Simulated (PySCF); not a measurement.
## The 27-electron isoelectronic series, spin-free X2C

All values are computed (PySCF 2.14, energy differences of UHF-based or UKS calculations, no spin-orbit coupling). Each ion has its own even-tempered basis scaled to its charge (17s13p7d4f3g for the first); frozen: [Ne]. Ionisation energies in eV.

```csv
ion,configuration,UHF,LDA,PBE,PBE0,r2SCAN,MP2 (outer shells),"NIST (with spin-orbit, Breit and QED)"
U⁶⁵⁺,[Ar] 3d9 (2D),7635.0,7633.7,7632.3,7633.6,7632.1,7636.8,7550 ± 30 (t)
Np⁶⁶⁺,[Ar] 3d9 (2D),7856.1,7854.7,7853.4,7854.7,7853.2,7857.9,7770 ± 40 (t)
Pu⁶⁷⁺,[Ar] 3d9 (2D),8080.5,8079.1,8077.7,8079.0,8077.5,8082.3,7990 ± 40 (t)
Am⁶⁸⁺,[Ar] 3d9 (2D),8308.1,8306.5,8305.2,8306.5,8305.0,8309.9,8210 ± 50 (t)
Cm⁶⁹⁺,[Ar] 3d9 (2D),8539.0,8537.3,8536.0,8537.4,8535.8,8540.8,8440 ± 50 (t)
Bk⁷⁰⁺,[Ar] 3d9 (2D),8773.0,8771.3,8770.0,8771.4,8769.8,8774.8,8670 ± 60 (t)
Cf⁷¹⁺,[Ar] 3d9 (2D),9010.4,9008.6,9007.2,9008.6,9007.1,9012.2,8900 ± 60 (t)
Es⁷²⁺,[Ar] 3d9 (2D),9251.0,9249.2,9247.8,9249.3,9247.6,9252.8,9140 ± 70 (t)
Fm⁷³⁺,[Ar] 3d9 (2D),9494.9,9492.9,9491.6,9493.1,9491.4,9496.7,9370 ± 90 (t)
Md⁷⁴⁺,[Ar] 3d9 (2D),9742.0,9740.0,9738.7,9740.1,9738.5,9743.8,9620 ± 90 (t)
```

Each ion has its own basis, so a series isn't perfectly smooth.

NIST values marked (s) are semi-empirical, (t) theoretical. Open shells are high-spin determinants of the terms that Hund's rules give.

Spin-orbit coupling of the open shells is absent from the calculated values and included in NIST's; it grows fast with Z.
